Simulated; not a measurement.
All-electron atom: Es30+ in [Kr] 4d10 4f14 5p6 5d3 (not the ground configuration).

All-electron calculation, Dirac Kohn-Sham, LDA (Slater exchange, Perdew-Wang correlation), spin-unpolarised, spherical densities, point nucleus; open shells fill j = l - 1/2 first. Program: a radial shooting solver on a logarithmic mesh with Libxc functionals.

Energy parts (hartree):
part                       energy
total                 -33588.1907
kinetic                43298.3388
electron-nucleus      -86456.1124
Hartree                10066.8004
exchange-correlation    -497.2176

Orbitals (lengths in bohr, moments of r in powers of bohr):
orbital  occ.  eigenvalue (hartree)      <r>       <r^4>  <1/r>
1s1/2       2             -5136.135  0.01217   1.305e-07  141.8
2s1/2       2             -1013.150  0.05023  0.00001702  36.45
2p1/2       2             -980.0322  0.04024   9.517e-06  36.27
2p3/2       4             -775.9416  0.05148  0.00002059  24.82
3s1/2       2             -285.0980   0.1312   0.0006031  13.12
3p1/2       2             -270.1392   0.1228   0.0005045  13.00
3p3/2       4             -222.0964   0.1428   0.0008819  9.950
3d3/2       4             -199.2807   0.1225   0.0005458  9.857
3d5/2       6             -189.9764   0.1283   0.0006367  9.296
4s1/2       2             -98.10109   0.2820     0.01154  5.662
4p1/2       2             -91.23166   0.2790     0.01149  5.544
4p3/2       4             -78.02614   0.3165     0.01865  4.500
4d3/2       4             -67.36951   0.3092     0.01835  4.338
4d5/2       6             -64.98792   0.3198     0.02079  4.141
4f5/2       6             -50.98850   0.3002     0.01832  3.918
4f7/2       8             -50.31673   0.3050     0.01939  3.845
5s1/2       0             -44.12474   0.5465      0.1509  2.731
5p1/2       2             -41.15440   0.5567      0.1651  2.640
5p3/2       4             -37.05570   0.6148      0.2429  2.273
5d3/2       3             -32.52213   0.6377      0.2902  2.138
5d5/2       0             -31.79277   0.6529      0.3179  2.071
5f5/2       0             -26.24010   0.6888      0.4142  1.879
5f7/2       0             -26.04766   0.6950      0.4286  1.858
6p1/2       0             -23.69509   0.9459       1.319  1.536
6p3/2       0             -21.91327    1.021       1.784  1.374
6d3/2       0             -19.70584    1.072       2.215  1.300
6d5/2       0             -19.37231    1.091       2.375  1.270

The highest occupied level is 5d3/2 at -884.97 eV. The configuration is held as typed, so some empty levels lie below it. Summed over all electrons, <r^2> = 7.575 bohr^2, which gives a Langevin (diamagnetic) susceptibility term of -6 x 10^-6 cm^3/mol.

The calculation behind this needed 0.22 s (wall time) on one thread (processor not recorded).
